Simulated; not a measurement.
The multiplicity was assumed; other spin states weren't computed.

B3LYP has the VWN-RPA correlation part, as in Gaussian. 

# B8 wheel (charge 0, multiplicity 3)

Level of theory: B3LYP-D3(BJ)/def2-SVPD // PBE0-D3(BJ)/def2-SVP.

```yaml
highest_occupied_spin_orbital: -6.72 eV
dipole_moment: 0.000 e·Å
total_energy: -5399.60 eV
cost: about 8 core-seconds (a rough figure)
```

Bonds (Å): B1–B2 1.804, B1–B3 1.804, B1–B4 1.804, B1–B5 1.804, B1–B6 1.804, B1–B7 1.804, B1–B8 1.804, B2–B3 1.565, B2–B8 1.565, B3–B4 1.565, B4–B5 1.565, B5–B6 1.565, B6–B7 1.565, B7–B8 1.565. Bond angles (°): B2–B1–B3 51.4, B2–B1–B4 102.9, B2–B1–B5 154.3, B2–B1–B6 154.3, B2–B1–B7 102.9, B2–B1–B8 51.4, B3–B1–B4 51.4, B3–B1–B5 102.9, B3–B1–B6 154.3, B3–B1–B7 154.3, B3–B1–B8 102.9, B4–B1–B5 51.4, B4–B1–B6 102.9, B4–B1–B7 154.3, B4–B1–B8 154.3, B5–B1–B6 51.4, B5–B1–B7 102.9, B5–B1–B8 154.3, B6–B1–B7 51.4, B6–B1–B8 102.9, B7–B1–B8 51.4, B1–B2–B3 64.3, B1–B2–B8 64.3, B3–B2–B8 128.6, B1–B3–B2 64.3, B1–B3–B4 64.3, B2–B3–B4 128.6, B1–B4–B3 64.3, B1–B4–B5 64.3, B3–B4–B5 128.6, B1–B5–B4 64.3, B1–B5–B6 64.3, B4–B5–B6 128.6, B1–B6–B5 64.3, B1–B6–B7 64.3, B5–B6–B7 128.6, B1–B7–B6 64.3, B1–B7–B8 64.3, B6–B7–B8 128.6, B1–B8–B2 64.3, B1–B8–B7 64.3, B2–B8–B7 128.6.
Charge 0, spin multiplicity 3.
